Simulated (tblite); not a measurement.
Parent: `[SiH3:1][SiH:2]([SiH3:3])[S:4][SiH2:5][Cl:6]` with Si1–Si2–S4–Si5 -74°, Si2–S4–Si5–Cl6 31°, ClH9SSi4.

Structures optimised with GFN2-xTB, isolated species. One conformer each, not checked by frequencies here.

```tsv
coordinate of the parent	value
Si1–Si2	2.333 Å
Si2–Si3	2.329 Å
Si2–S4	2.221 Å
S4–Si5	2.115 Å
Si5–Cl6	2.032 Å
Si1–Si2–Si3	120.8°
Si1–Si2–S4	108.7°
Si3–Si2–S4	108.3°
Si2–S4–Si5	106.9°
S4–Si5–Cl6	110.9°
```

Question: How does the shared frame change in `[SiH3:1][SiH2:2][S:3][SiH2:4][Cl:5]` with Si1–Si2–S3–Si4 56°, Si2–S3–Si4–Cl5 35°, ClH7SSi3? Atoms pair as Si2 = Si2, Si3 = Si1, S4 = S3, Si5 = Si4, Cl6 = Cl5 (parent first).

Answer: 
| parent | relative | value in the relative | change |
| --- | --- | --- | --- |
| Si2–Si3 | Si2–Si1 | 2.315 Å | -0.014 |
| Si2–S4 | Si2–S3 | 2.185 Å | -0.036 |
| S4–Si5 | S3–Si4 | 2.129 Å | +0.014 |
| Si5–Cl6 | Si4–Cl5 | 2.021 Å | -0.011 |
| Si3–Si2–S4 | Si1–Si2–S3 | 111.6° | +3.3 |
| Si2–S4–Si5 | Si2–S3–Si4 | 106.3° | -0.6 |
| S4–Si5–Cl6 | S3–Si4–Cl5 | 111.6° | +0.7 |

Of the parent's bonds, Si2–S4 changes most (-0.036 Å). Point group C1 → C1.

Question: How does the shared frame change in `[CH3:1][S:2][Si:3]([SiH3:4])([SiH3:5])[S:6][SiH2:7][Cl:8]` with C1–S2–Si3–Si4 68°, S2–Si3–S6–Si7 44°, Si3–S6–Si7–Cl8 52°, CH11ClS2Si4? Atoms pair as Si1 = Si5, Si2 = Si3, Si3 = Si4, S4 = S6, Si5 = Si7, Cl6 = Cl8 (parent first).

Answer: 
```
     parent     relative  value in the relative  change
    Si1–Si2      Si5–Si3                2.354 Å  +0.021
    Si2–Si3      Si3–Si4                2.347 Å  +0.018
     Si2–S4       Si3–S6                2.206 Å  -0.015
     S4–Si5       S6–Si7                2.127 Å  +0.012
    Si5–Cl6      Si7–Cl8                2.021 Å  -0.011
Si1–Si2–Si3  Si5–Si3–Si4                 123.2°    +2.4
 Si1–Si2–S4   Si5–Si3–S6                 109.4°    +0.7
 Si3–Si2–S4   Si4–Si3–S6                 102.7°    -5.6
 Si2–S4–Si5   Si3–S6–Si7                 107.0°    +0.1
 S4–Si5–Cl6   S6–Si7–Cl8                 110.5°    -0.4
```

Of the parent's bonds, Si1–Si2 changes most (+0.021 Å). Bonds of the relative outside the shared frame: C1–S2 1.816, S2–Si3 2.187 Å. Point group C1 → C1.

All values are computed, not measured.

Time and hardware: 3 timed runs behind this (GFN2-xTB geometry optimisation; inputs of 12 to 19 atoms) took 1.2 to 7.2 s of wall time each, on one thread of Arm Neoverse N1. The hosts were shared, so the times are rough.
